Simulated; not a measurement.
Consider the redistribution: `[OH][GeH2][SH]` + `[SiH3]O[CH2][ZnH]` → `[SiH3][O][GeH2][SH]` + `O[CH2][ZnH]`.

Gas-phase electronic energies from the program, PBE0-D4/def2-TZVP geometries. CCSD(T)/CBS is the MP2 limit (def2-TZVPP, def2-QZVPP) plus CCSD(T) − MP2 in def2-TZVPP, frozen cores. Functionals use def2-TZVPP. B3LYP here is the variant with VWN-RPA as its local correlation; programs differ in this. For Ge outer-core shells are correlated without core-valence functions, which leaves a few kJ/mol of doubt a bond. Scalar relativity is left out up to krypton. One conformer a species, not always the lowest.

```csv
level,ΔE (kcal/mol),difference from CCSD(T)/CBS
PBE-D4,-1.0,0.1
PBE0-D4,-1.2,-0.1
ωB97X-V,-0.9,0.2
PBE,-0.6,0.5
r2SCAN,-1.0,0.1
PBE0,-0.8,0.3
B3LYP,-0.6,0.5
HF/def2-TZVPP,-1.1,0.0
MP2/def2-TZVPP,-0.7,0.4
SCS-MP2/def2-TZVPP,-0.8,0.3
CCSD/def2-TZVPP,-0.9,0.2
HF/def2-QZVPP,-1.1,0.0
MP2/def2-QZVPP,-0.8,0.3
HF/CBS(def2),-1.1,0.0
MP2/CBS(def2),-0.9,0.2
CCSD/CBS(def2),-1.2,-0.1
CCSD(T)/CBS,-1.1,0
```

Largest T1 diagnostic among the species: 0.014.

Wall-clock times of runs on species here (7 to 10 atoms): PBE-D4/def2-TZVPP single point (4 runs), 2.2 to 2.9 s each; CCSD(T)/def2-TZVPP single point (2 runs), 70 s to 3.3 min each. They ran on 2 to 4 threads of Arm Neoverse V1 or Arm Neoverse V2. The hosts were shared, and the program was a development build.
